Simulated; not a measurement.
Results of a calculation; reference values are marked as such.
Rn7+, 79 electrons, occupied as [Xe] 4f14 5d10 6s1.

Code: a radial shooting solver on a logarithmic mesh with Libxc functionals. Model: scalar-relativistic Kohn-Sham, r2SCAN, spin-polarised, spherical densities, finite nucleus; open shells are filled with parallel spins first (spin-orbit coupling, left out, can overturn this in heavy ions); meta-GGA in the generalised Kohn-Sham scheme; Fermi nuclear charge, rms radius 5.6915 fm.

Energy parts (hartree):
| part | energy |
|---|---|
| total | -23539.0661 |
| kinetic | 26975.8903 |
| electron-nucleus | -58788.4101 |
| Hartree | 8690.8226 |
| exchange-correlation | -417.3688 |

Orbitals (lengths in bohr, moments of r in powers of bohr; <r^-3> diverges for s and p1/2):
orbital  occ.  eigenvalue (hartree)      <r^2>  <r^-3>      <r>
1s up       1             -3629.272  0.0003154       -  0.01504
1s down     1             -3629.270  0.0003154       -  0.01504
2s up       1             -664.7420   0.004751       -  0.06324
2s down     1             -664.7414   0.004751       -  0.06324
2p up       3             -564.2401   0.004120   35860  0.05800
2p down     3             -564.2394   0.004120   35860  0.05800
3s up       1             -165.9335    0.03043       -   0.1630
3s down     1             -165.9323    0.03043       -   0.1630
3p up       3             -137.4005    0.03193    8494   0.1659
3p down     3             -137.3992    0.03193    8494   0.1659
3d up       5             -109.9591    0.02653   994.6   0.1506
3d down     5             -109.9579    0.02653   994.6   0.1506
4s up       1             -42.28035     0.1433       -   0.3565
4s down     1             -42.27707     0.1433       -   0.3565
4p up       3             -32.89934     0.1650    2144   0.3812
4p down     3             -32.89572     0.1649    2145   0.3812
4d up       5             -22.52688     0.1829   225.6   0.3984
4d down     5             -22.52275     0.1828   225.6   0.3984
4f up       7             -11.24266     0.1959   47.97   0.4069
4f down     7             -11.23854     0.1958   47.98   0.4068
5s up       1             -10.69657     0.6626       -   0.7699
5s down     1             -10.69015     0.6620       -   0.7697
5p up       3              -7.95246     0.8457   445.2   0.8679
5p down     3              -7.94505     0.8418   445.9   0.8663
5d up       5              -4.85161      1.246   36.05    1.048
5d down     5              -4.83096      1.227   36.54    1.040
6s up       1              -3.63797      2.986       -    1.641
6s down     0              -3.54308      2.986       -    1.639

The highest occupied level is 6s up at -98.994 eV. For comparison, the ionisation energy in NIST's Atomic Spectra Database is 102 eV (theoretical). In exact Kohn-Sham theory the highest level is minus the ionisation energy, but local and semilocal functionals leave it too shallow, through self-interaction and a potential that decays too fast; potentials with the right tail come closer. The electron density at the nucleus is 4.092e+06 e/bohr^3 (large components only). Summed over all electrons, <r^2> = 28.14 bohr^2, which gives a Langevin (diamagnetic) susceptibility term of -22.3 x 10^-6 cm^3/mol.

Run time: the calculation behind this needed 0.24 s of wall time on one thread (processor not recorded).
